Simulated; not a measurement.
Problem. All-electron atom: Md59+ in [Kr] 4d6. Method: scalar-relativistic Kohn-Sham, BLYP, spin-polarised, spherical densities, finite nucleus; open shells are filled with parallel spins first (spin-orbit coupling, left out, can overturn this in heavy ions); Fermi nuclear charge, rms radius 5.89 fm (estimated from 0.836 A^(1/3) + 0.57 fm); computed with a radial shooting solver on a logarithmic mesh with Libxc functionals. Some entries of the table are withheld. Estimate them.

| orbital | occ. | eigenvalue (eV) | <1/r> (bohr^-1) |
|---|---|---|---|
| 1s up | 1 | -149540.4 | 146.7 |
| 1s down | 1 | -149540.3 | 146.7 |
| 2s up | 1 | -31688.64 | 34.67 |
| 2s down | 1 | -31682.02 | 34.68 |
| 2p up | 3 | -26016.26 | 27.28 |
| 2p down | 3 | -26010.33 | 27.28 |
| 3s up | 1 | -10598.04 | 12.77 |
| 3s down | 1 | -10594.57 | 12.77 |
| 3p up | 3 | -9042.874 | 10.74 |
| 3p down | 3 | -9039.057 | 10.75 |
| 3d up | 5 | -7914.331 | (1) |
| 3d down | 5 | -7908.563 | (2) |
| 4s up | 1 | -4866.435 | 6.049 |
| 4s down | 1 | -4850.548 | 6.050 |
| 4p up | 3 | -4305.314 | 5.292 |
| 4p down | 3 | -4289.690 | 5.288 |
| 4d up | 5 | -3857.762 | (3) |
| 4d down | 1 | -3842.042 | (4) |

Solution. 
(1) 3d up <1/r> (bohr^-1): 9.839
(2) 3d down <1/r> (bohr^-1): 9.838
(3) 4d up <1/r> (bohr^-1): 4.886
(4) 4d down <1/r> (bohr^-1): 4.884

Timing: the run behind this needed 0.21 s (wall time) on one thread (processor not recorded).
